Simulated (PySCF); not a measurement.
All of these have the formula C5H8BFO2. Level of theory: TDDFT PBE0/def2-SVPD, vertical, gas phase, core orbitals frozen in the response (PySCF 2.14.0, density-fitted response routines). Geometries: PBE0-D3(BJ)/def2-SVP; one conformer of each isolated species. Triplets are in the Tamm–Dancoff approximation. 'Strongest' means the level of largest summed f among the lowest 10 singlets; it needn't be the same kind of state in each.

Question: Rank by computed HOMO energy, highest first.
A. `OB(O)[C@]12C[C@](F)(C1)C2`
B. `C(B(O)O)C(/C=C\F)=C`
C. `OB(O)C1=C[C@@H](F)CC1`
D. `CC[B@@H-]1OC(F)=CC=[O+]1`
E. `F[C@@H]1COB(C2CC2)O1`
F. `O1BOC[C@H]([C@H]1F)C=C`

Answer: B (-6.79 eV), D (-7.17 eV), C (-7.60 eV), F (-7.93 eV), E (-8.44 eV), A (-8.80 eV).

```tsv
SMILES	HOMO (eV)	f (strongest)	first f ≥ 0.01 (nm)	α (au)	f (S1)	S1 (eV)	S1 mainly
C=C(/C=C\F)CB(O)O	-6.79	0.45	223	85.2	0.455	5.55	H→L (96%)
CC[B@@H-]1OC(F)=CC=[O+]1	-7.17	0.08	332	80.9	0.022	3.74	H→L (98%)
OB(O)C1=C[C@@H](F)CC1	-7.60	0.23	206	78.8	0.232	6.01	H→L (94%)
C=C[C@@H]1COBO[C@@H]1F	-7.93	0.31	177	78.6	0.308	6.99	H→L (83%)
F[C@@H]1COB(C2CC2)O1	-8.44	0.29	159	75.0	0.051	7.82	H→L (91%)
OB(O)[C@]12C[C@](F)(C1)C2	-8.80	0.08	162	75.9	0.004	7.58	H→L (95%)
```

H and L stand for HOMO and LUMO.

- `C=C(/C=C\F)CB(O)O`: Löwdin shares by element: HOMO carbon 78% or more (atoms not listed hold the other 22%); LUMO carbon 78% or more (atoms not listed hold the other 22%).
- `CC[B@@H-]1OC(F)=CC=[O+]1`: Löwdin shares by element: HOMO carbon 31% or more, boron 15%, oxygen 14% or more (atoms not listed hold the other 40%); LUMO carbon 51% or more, oxygen 28% (atoms not listed hold the other 21%).
- `OB(O)C1=C[C@@H](F)CC1`: Löwdin shares by element: HOMO carbon 75% or more (atoms not listed hold the other 25%); LUMO carbon 54% or more, boron 14%, oxygen 6% or more (atoms not listed hold the other 26%).
- `C=C[C@@H]1COBO[C@@H]1F`: Löwdin shares by element: HOMO carbon 68% or more, oxygen 6% or more (atoms not listed hold the other 26%); LUMO carbon 68% or more, hydrogen 12% or more (atoms not listed hold the other 20%).
- `F[C@@H]1COB(C2CC2)O1`: Löwdin shares by element: HOMO carbon 68% or more, oxygen 12% or more (atoms not listed hold the other 20%); LUMO boron 34%, carbon 11% or more, hydrogen 9% or more, oxygen 8% or more (atoms not listed hold the other 38%).
- `OB(O)[C@]12C[C@](F)(C1)C2`: Löwdin shares by element: HOMO (one of a set within 0.03 eV) carbon 55% or more, fluorine 26% (atoms not listed hold the other 20%); LUMO oxygen 36%, boron 33%, hydrogen 13% or more (atoms not listed hold the other 19%).


Run times: 6 timed runs behind this (TDDFT PBE0/def2-SVPD; inputs of 17 atoms) took 1.9 to 7.2 min of wall time each (median 2.3 min), on one thread of Arm Neoverse V1 or Arm Neoverse V2. The hosts were shared, so the times are rough.
